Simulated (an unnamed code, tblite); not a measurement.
Dissociation curve of Ge₂, singlet (an excited spin state: the ground state is a triplet).

Levels: GFN2-xTB, 300 K electronic temperature (tblite); FCI = full CI/cc-pVDZ, cores with 3d frozen (unnamed code).

Energies relative to the lowest point of each curve between 2.30 and 3.03 Å, where full CI is lowest, in kcal/mol; the last columns give the difference from FCI:

```json
[
 {"R / Å": "2.30", "GFN2-xTB": "0.1", "FCI": "3.9", "GFN2-xTB − FCI": "-3.8"},
 {"R / Å": "2.35", "GFN2-xTB": "0.0", "FCI": "1.8", "GFN2-xTB − FCI": "-1.8"},
 {"R / Å": "2.41", "GFN2-xTB": "0.8", "FCI": "0.4", "GFN2-xTB − FCI": "0.4"},
 {"R / Å": "2.50", "GFN2-xTB": "3.5", "FCI": "0.0", "GFN2-xTB − FCI": "3.5"},
 {"R / Å": "2.58", "GFN2-xTB": "6.9", "FCI": "0.9", "GFN2-xTB − FCI": "6.0"},
 {"R / Å": "2.73", "GFN2-xTB": "14.9", "FCI": "4.7", "GFN2-xTB − FCI": "10.2"},
 {"R / Å": "2.84", "GFN2-xTB": "21.6", "FCI": "8.5", "GFN2-xTB − FCI": "13.2"},
 {"R / Å": "3.03", "GFN2-xTB": "33.8", "FCI": "15.6", "GFN2-xTB − FCI": "18.1"},
 {"R / Å": "3.24", "GFN2-xTB": "47.0", "FCI": "23.2", "GFN2-xTB − FCI": "23.8"},
 {"R / Å": "3.51", "GFN2-xTB": "62.1", "FCI": "31.1", "GFN2-xTB − FCI": "31.0"},
 {"R / Å": "3.85", "GFN2-xTB": "77.2", "FCI": "37.6", "GFN2-xTB − FCI": "39.5"},
 {"R / Å": "4.23", "GFN2-xTB": "88.5", "FCI": "41.3", "GFN2-xTB − FCI": "47.1"}
]
```

GFN2-xTB is furthest from FCI at 4.23 (47.1 kcal/mol, above); its mean absolute difference over the points is 16.5 kcal/mol.

The scan ran from 1.72 to 8.17 Å; beyond the distances shown full CI changes its symmetry label. Also computed but left out beside FCI, since their determinant holds another spin at the minimum (<S²> over 0.7 above the pure value): UHF, UMP2, UCCSD, UCCSD(T), UKS-PBE, UKS-CAM-B3LYP, UKS-B3LYP/6-31G*, UKS-M06-2X/6-31G*, UHF/3-21G.
